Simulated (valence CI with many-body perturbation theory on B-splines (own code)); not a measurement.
## Hs³⁷⁺: magnetic and hyperfine properties of the levels

Calculated by configuration interaction combined with many-body perturbation theory (CI+MBPT): three valence electrons over a frozen Dirac-Fock core [Xe] 4f14, radial functions for each j: 7 s, 7 p, 8 d, 6 f, 4 g, 1 h, with the one-electron correlation potential Σ1 (screened to all orders), the two-electron term Σ2, the three-electron term Σ3, Breit, model QED; selected single and double excitations, second order for the rest, scaled by the run's own slope (own B-spline code, finite nucleus).

No measured spectrum was set against this ion. As an estimate, large intervals hold to a few tenths of a per cent, small ones and those within an open d or f shell to about a per cent. The list stops below the first excitations out of the core.

A/g_I is the dipole constant over the nuclear g factor μ/I (μ in nuclear magnetons, uniformly magnetised nucleus), B/Q the quadrupole constant per barn. Both hold the static response of the core; the bare values leave it out. Large factors of s and p1/2 electrons are usually good to 5 to 10 %; those of open d and f shells near neutrality can be off by tens of per cent, and small factors of p3/2, d and f electrons come from cancelling terms and can be off by a factor of two or in sign, in half-filled shells by more. B is blank for J = 1/2, where it vanishes, and for nearly pure S terms. Energies count from the lowest level.

Levels are named by their leading jj configuration (3d3/2^4 stands for four electrons in 3d with j = 3/2), which in mixed levels can hold well under half, so a name can repeat and another be missing. Letters in brackets count levels of one name in rising energy.

```csv
Level,E (cm⁻¹),g,A/g_I (MHz),A/g_I bare,B/Q (MHz/b),B/Q bare
(5d3/2^3) J=3/2,0,0.750,33300,32400,-26800,-24900
(5d3/2^2 5d5/2) J=5/2 [a],238830,1.063,16500,17900,-14800,-14000
(5d3/2^2 5d5/2) J=3/2,251690,1.165,11700,14100,-3290,-2980
(5d3/2^2 5d5/2) J=1/2,265370,1.793,-23300,-16400,,
(5d3/2^2 5d5/2) J=9/2,265380,1.031,19100,20600,26100,23200
(5d3/2^2 5d5/2) J=7/2,265570,1.037,18500,19900,10500,9240
(5d3/2^2 5d5/2) J=5/2 [b],322730,1.217,9040,11900,42900,38900
(5d3/2 5d5/2^2) J=7/2 [a],499590,1.139,11900,13700,-5750,-5470
(5d3/2 5d5/2^2) J=9/2,513040,1.135,13000,15000,4770,3790
(5d3/2 5d5/2^2) J=3/2 [a],522160,1.106,15200,17200,-23600,-21600
(5d3/2 5d5/2^2) J=1/2,529450,1.537,-12700,-8540,,
(5d3/2 5d5/2^2) J=5/2 [a],530480,1.331,242,3280,26800,24400
(5d3/2 5d5/2^2) J=11/2,536400,1.087,15500,17200,50500,46200
(5d3/2 5d5/2^2) J=5/2 [b],555260,1.080,16900,18800,-9770,-8930
(5d3/2 5d5/2^2) J=7/2 [b],555420,1.083,16200,18000,11100,10500
(5d3/2 5d5/2^2) J=3/2 [b],604170,0.860,29600,30000,34100,31300
(5d5/2^3) J=9/2,773530,1.177,9640,11700,2080,1960
(5d5/2^3) J=3/2,803440,1.167,9920,11900,868,808
(5d5/2^3) J=5/2,828360,1.178,9630,11800,1850,1740
```

Run time: the calculation behind this took 62 s on one thread of Intel Xeon at 2.3 GHz. The host was shared with other jobs, which can slow a run.
